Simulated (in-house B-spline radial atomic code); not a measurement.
## Neutral curium: [Rn] 5f7 6d1 7s2

Computed with a radial B-spline atomic code at the basis-set limit: Dirac-Kohn-Sham CAM-B3LYP, spherical fractional occupations, Fermi nucleus of rms radius 5.81532 fm.

Effective charges: Z_r = [3n² - l(l+1)]/(2<r>) from the radius, Z_e = n√(-2ε) from the energy, and Slater's rules. Values are occupation-weighted means over j. An effective charge above Z reflects the relativistic contraction of the inner shells.

```json
{"shell": "1s", "electrons": "2", "ε (eV)": "-128530", "<r> (bohr)": "0.01281", "Z_r": "117.10", "Z_e": "97.20", "Slater": "95.70"}
{"shell": "2s", "electrons": "2", "ε (eV)": "-24446", "<r> (bohr)": "0.0529", "Z_r": "113.42", "Z_e": "84.78", "Slater": "91.85"}
{"shell": "2p", "electrons": "6", "ε (eV)": "-20468", "<r> (bohr)": "0.04974", "Z_r": "100.52", "Z_e": "77.57", "Slater": "91.85"}
{"shell": "3s", "electrons": "2", "ε (eV)": "-6277.6", "<r> (bohr)": "0.138", "Z_r": "97.85", "Z_e": "64.44", "Slater": "84.75"}
{"shell": "3p", "electrons": "6", "ε (eV)": "-5161.5", "<r> (bohr)": "0.1421", "Z_r": "87.96", "Z_e": "58.43", "Slater": "84.75"}
{"shell": "3d", "electrons": "10", "ε (eV)": "-4061.6", "<r> (bohr)": "0.1312", "Z_r": "80.05", "Z_e": "51.83", "Slater": "74.85"}
{"shell": "4s", "electrons": "2", "ε (eV)": "-1653.1", "<r> (bohr)": "0.2987", "Z_r": "80.36", "Z_e": "44.09", "Slater": "68.25"}
{"shell": "4p", "electrons": "6", "ε (eV)": "-1282", "<r> (bohr)": "0.321", "Z_r": "71.64", "Z_e": "38.83", "Slater": "68.25"}
{"shell": "4d", "electrons": "10", "ε (eV)": "-874.04", "<r> (bohr)": "0.3351", "Z_r": "62.67", "Z_e": "32.06", "Slater": "56.85"}
{"shell": "4f", "electrons": "14", "ε (eV)": "-478.97", "<r> (bohr)": "0.3279", "Z_r": "54.90", "Z_e": "23.73", "Slater": "45.45"}
{"shell": "5s", "electrons": "2", "ε (eV)": "-382.37", "<r> (bohr)": "0.6146", "Z_r": "61.01", "Z_e": "26.51", "Slater": "38.35"}
{"shell": "5p", "electrons": "6", "ε (eV)": "-262.76", "<r> (bohr)": "0.6885", "Z_r": "53.02", "Z_e": "21.97", "Slater": "38.35"}
{"shell": "5d", "electrons": "10", "ε (eV)": "-127.21", "<r> (bohr)": "0.8064", "Z_r": "42.78", "Z_e": "15.29", "Slater": "24.85"}
{"shell": "6s", "electrons": "2", "ε (eV)": "-61.064", "<r> (bohr)": "1.352", "Z_r": "39.95", "Z_e": "12.71", "Slater": "12.30"}
{"shell": "6p", "electrons": "6", "ε (eV)": "-31.128", "<r> (bohr)": "1.671", "Z_r": "31.72", "Z_e": "9.08", "Slater": "12.30"}
{"shell": "5f", "electrons": "7", "ε (eV)": "-6.9304", "<r> (bohr)": "1.243", "Z_r": "25.35", "Z_e": "3.57", "Slater": "15.90"}
{"shell": "7s", "electrons": "2", "ε (eV)": "-6.293", "<r> (bohr)": "3.8", "Z_r": "19.34", "Z_e": "4.76", "Slater": "3.00"}
{"shell": "6d", "electrons": "1", "ε (eV)": "-0.62798", "<r> (bohr)": "3.73", "Z_r": "13.67", "Z_e": "1.29", "Slater": "3.00"}
```

The least bound orbital is 6d5/2 at -0.4677 eV, and it is also the most diffuse (<r> = 3.944 bohr). The part-filled 5f shell lies below the filled 7s shell in orbital energy.

Spin-orbit splittings of the orbital energies (j = l + 1/2 above j = l - 1/2 when positive): 2p 4741 eV, 3p 1107 eV, 3d 218.7 eV, 4p 295.4 eV, 4d 53.6 eV, 4f 14.44 eV, 5p 73.62 eV, 5d 11.07 eV, 6p 12.32 eV, 5f 1.388 eV, 6d 0.4007 eV.

For the 1s electron the small component carries 14.1 % of the norm, the zero-frequency Breit interaction raises the level by 594.2 eV, self-energy by 417.6 eV, and vacuum polarisation lowers it by 111.1 eV.

Caution: exact exchange at fractional occupations of open shells leaves self-interaction of up to several eV.

The calculation behind this took 36 s of wall time on one thread (processor not recorded).
